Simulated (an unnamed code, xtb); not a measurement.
# Two isomers of C3H6F2O2Se

Structure I: `CC(F)(F)[Se](C)(=O)=O`, a singlet. Structure II: `O=[SeH]C(F)(F)CCO`, a singlet. Both are isolated molecules in the gas phase, relaxed with B3LYP/def2-SVP, each in the lowest conformer that the search found.

Problem. Estimate E(II) − E(I) at the level CCSD(T)/def2-SVP + ΔMP2/def2-TZVPP.

Solution. Calculated at CCSD(T)/def2-SVP + ΔMP2/def2-TZVPP: E(II) − E(I) = −12.0 kcal/mol, so structure II lies lower.

The same difference at several levels:

```
                             level        geometry  E(II) − E(I) (kcal/mol)  departure from the last row (kcal/mol)  job, with rough time for the two
                          GFN2-xTB        GFN2-xTB                     −11.0                                    +1.0              optimisation
                         HF/STO-3G        GFN2-xTB                    −106.6                                   −94.5              single point, 0.68 s
                r2SCAN-D4/def2-SVP        GFN2-xTB                     −15.5                                    −3.5                 single point, 5 s
                    B3LYP/def2-SVP  B3LYP/def2-SVP                     −21.3                                    −9.3                optimisation, 78 s
                       HF/def2-SVP  B3LYP/def2-SVP                     −28.8                                   −16.8           part of the CCSD(T) run
                      MP2/def2-SVP  B3LYP/def2-SVP                     −18.3                                    −6.3           part of the CCSD(T) run
                  CCSD(T)/def2-SVP  B3LYP/def2-SVP                     −22.6                                   −10.6                      single point
CCSD(T)/def2-SVP + ΔMP2/def2-TZVPP  B3LYP/def2-SVP                     −12.0                                                     single point, 3.7 min
```

As drawn, II has 1 C–C, 1 C–O, 1 Se–H, 1 O–H in place of 1 C–Se, 1 O=Se, 2 C–H.

None of the levels shown reverses the order. The largest departure from CCSD(T)/def2-SVP + ΔMP2/def2-TZVPP is that of HF/STO-3G, 94.5 kcal/mol. The last row adds to CCSD(T) the change of the MP2 difference between the two basis sets, here +10.6 kcal/mol, a large step that makes the value less sure.

With thermal terms from frequencies at re-optimised GFN2-xTB minima (ideal gas, soft modes damped towards free rotors, one conformer each, 298.15 K, 1 atm): on the last row, ΔE + ΔZPE = −11.8, ΔH = −12.3, ΔG = −11.7 kcal/mol.

The correlated steps freeze 16 core orbitals; the filled d shell of Se is correlated, in a basis made for valence electrons. Programs: unnamed code, xtb 6.7.1; the last row on 4 threads of Arm Neoverse V1 on a shared host.

Wall times with 14 atoms in the input: unnamed code (10 runs), 0.34 to 97 s each. They ran on 4 threads of Arm Neoverse V1. Each time covers all that its run computed. The machines were shared, so the times are rough. The unnamed code was a development build.
